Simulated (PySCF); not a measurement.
EPR parameters of C4H6FO3Si

Species: C4H6FO3Si (doublet state).
Structure used (GFN2-xTB), in Å, numbered top down from 1:
```
atom  x, y, z in Å
O1    -0.986   -1.037   -2.160
C2    -0.118   -0.672   -1.385
O3     1.188   -0.926   -1.652
C4     2.119   -0.324   -0.780
O5     1.792   -0.472    0.557
C6     0.576    0.180    0.870
C7    -0.453    0.007   -0.171
Si8   -2.269    0.430   -0.058
F9    -2.361    1.250    1.335
H10    3.069   -0.836   -0.946
H11    2.213    0.746   -1.045
H12    0.247   -0.225    1.834
H13    0.754    1.262    1.027
H14   -3.104   -0.744    0.135
H15   -2.672    1.370   -1.088
```

The hyperfine couplings belong to this conformer and change with its torsions.

Identity: `O=C1OCOC[C]1[SiH2]F` [radical].

Theory: UKS B3LYP, pcH-1 on C F H O Si, non-relativistic, mean-field spin-orbit, GIAO (PySCF). One conformer (not necessarily the lowest) at the GFN2-xTB geometry, without solvent, vibrations or thermal averaging. Couplings are sensitive to structure, and on GFN2-xTB geometries they can be far from those on DFT ones. No stability test was run, so a lower SCF solution isn't excluded.

| Quantity | Value |
| --- | --- |
| g1, g2, g3 | 2.00215, 2.00382, 2.00527 |
| g_iso | 2.00375 |
| Form of g | rhombic: the two nearest values differ by 46 % of g3 − g1 |
| ⟨S²⟩ | 0.7584 (exact 0.7500) |
| α and β electrons | 39, 38 |

Isotropic coupling and dipolar principal values T1 to T3, in MHz:

```
atom  isotope  a_iso  of which spin–orbit     T1     T2     T3  Mulliken spin population
  O1      17O  -15.7                 -0.3  -70.2   34.9   35.3                      0.22
  C2      13C  -37.9                  0.0   -8.7    2.1    6.7                     -0.08
  O3      17O    2.3                  0.0   -3.2    1.3    1.9                      0.01
  C4      13C   -0.9                  0.0   -0.8   -0.3    1.1                      0.00
  O5      17O    0.4                  0.0   -1.3    0.2    1.2                      0.00
  C6      13C  -29.0                  0.0   -3.2    0.2    3.0                     -0.07
  C7      13C   65.0                 -0.2  -64.0  -63.5  127.5                      0.83
 Si8     29Si   39.0                 -0.1   -1.8   -0.1    2.0                     -0.03
  F9      19F   -6.6                  0.0   -1.7   -0.5    2.2                      0.00
 H10       1H    0.0                  0.0   -1.3   -1.1    2.4                      0.00
 H11       1H   -1.9                  0.0   -2.7   -2.0    4.7                      0.00
 H12       1H   97.6                  0.0   -4.8   -3.1    7.9                      0.04
 H13       1H  138.2                  0.0   -5.6   -2.4    8.0                      0.05
 H14       1H   43.0                  0.0   -2.6   -1.7    4.3                      0.02
 H15       1H   29.6                  0.0   -2.4   -2.1    4.5                      0.01
```

The Mulliken spin populations are largest on C7 (+0.83), O1 (+0.22), C2 (-0.08) and C6 (-0.07). The positive populations add up to 1.19 and the negative ones to -0.19, together 2S = 1. The angles at C7 add up to 359.7°, so it is planar.

Under fast tumbling the dipolar parts average out, and these isotropic splittings remain: 2 × 1H (H12/H13, I = 1/2, 3 lines) with 4.20 mT, 2 × 1H (H14/H15, I = 1/2, 3 lines) with 1.29 mT, 1 × 19F (F9, I = 1/2, 2 lines) with 0.24 mT and 2 × 1H (H10/H11, I = 1/2, 3 lines) with 0.03 mT.

Means are taken over nuclei equivalent by connectivity, which assumes that they swap fast. The 1H value of +117.9 MHz is a mean of couplings from 97.6 to 138.2 MHz in this one geometry, not an average over conformers. The 1H value of +36.3 MHz is a mean of couplings from 29.6 to 43.0 MHz in this one geometry, not an average over conformers.

The 13C coupling of C7 (65.0 MHz) shows only in satellite lines or after enrichment, since that isotope makes up about 1.07 % of natural carbon.

The 29Si coupling of Si8 (39.0 MHz) shows only in satellite lines or after enrichment, since that isotope makes up about 4.7 % of natural silicon.

β density exceeds α density at some nuclei, such as Si8 (-0.0439), C2 (-0.0337) and C6 (-0.0258), spin density in bohr⁻³. In a single determinant that takes different orbitals for the two spins, that is spin polarisation.

Hardware: an Arm Neoverse V2 with one thread, shared host. Cost: 97 s (with the writing of density and orbital grids), 1.1 GiB resident at most.
